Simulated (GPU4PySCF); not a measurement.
DNSS (C₂₂H₁₂Se₂), SMILES c1ccc2cc3c(cc2c1)[se]c1c2cc4ccccc4cc2[se]c31.

Geometry optimised at B3LYP-D3(BJ)/def2-SVP.

Two levels are set side by side: PBE/def2-TZVP (GPU4PySCF) and r2SCAN/def2-TZVP (GPU4PySCF). Same geometry, gas phase. Differences are taken from unrounded values.

```csv
quantity,r2SCAN
orbital gap (eV),2.29
highest occupied level (eV),-4.94
lowest empty level (eV),-2.65
mean polarisability (bohr³),382.2
```

Question: What does PBE give, and how far is it from r2SCAN? (An estimate is asked for; the answer gives what the named calculation found.)

Answer: 
| quantity | PBE | PBE minus r2SCAN |
|---|---|---|
| orbital gap (eV) | 2.10 | -0.19 |
| highest occupied level (eV) | -4.81 | 0.13 |
| lowest empty level (eV) | -2.71 | -0.05 |
| mean polarisability (bohr³) | 389.6 | 7.4 |
